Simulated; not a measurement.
The same path of CH₆BNO (10 atoms, charge 0, multiplicity 1) was run twice with different band settings. The coordinate that changes most is the dihedral N2–C3–O4–H10.

Method: RKS PBE0/6-31G.

Relaxed end points:

```xyz
10
Properties=species:S:1:pos:R:3
B -1.192 0.822 -0.660
N 0.031 0.651 -0.006
C 0.455 -0.532 0.715
O 1.608 -1.151 0.125
H -1.414 1.850 -1.229
H -1.988 -0.074 -0.635
H 0.728 1.386 -0.022
H -0.401 -1.213 0.762
H 0.775 -0.283 1.728
H 1.396 -1.456 -0.777
```

```xyz
10
Properties=species:S:1:pos:R:3
B -1.222 0.828 -0.673
N -0.003 0.634 -0.013
C 0.400 -0.580 0.669
O 1.127 -1.507 -0.157
H -1.417 1.864 -1.239
H -2.043 -0.041 -0.638
H 0.696 1.367 -0.031
H -0.493 -1.125 0.969
H 0.983 -0.319 1.563
H 1.973 -1.120 -0.449
```

Common settings: movable images 7; climbing image yes; optimiser quadratic models (default); start path through a guess of the saddle point; force threshold 0.03 eV/Å; iteration limit 60; end points relaxed.

| run | spring |
| --- | --- |
| 1 | 5.0 eV/Å² |
| 2 | 0.1 eV/Å² |

Task: What does each run give, and how far can it be trusted?

Result: Run 1: converged after 8 iterations, highest image 0.160 eV above the first end. A vibrational analysis at the climbing image gives one clearly imaginary mode, 335i cm⁻¹: a first-order saddle point.
Run 2: converged after 8 iterations, highest image 0.160 eV above the first end. Another band between the same ends (7 images) ends at a top of the same energy, where a vibrational analysis finds 1 clearly imaginary mode.
Limits of this set-up: no polarisation functions.

Wall time of the runs: PBE0/6-31G relaxation (2 runs, 10 atoms), 15 to 53 s each; PBE0/6-31G vibrational analysis, 84 s; PBE0/6-31G path search (2 runs, 10 atoms), 1.9 min each. They ran on one thread of Arm Neoverse V1. Launch command: `dft run input.yaml --threads 1 --pin off --max-ram 2048MiB --backend cpu --events-out ev --progress --plain --runs-dir out`. The times give a sense of scale, and aren't a controlled comparison. The hosts were shared, so the times are rough. The program was a development build.
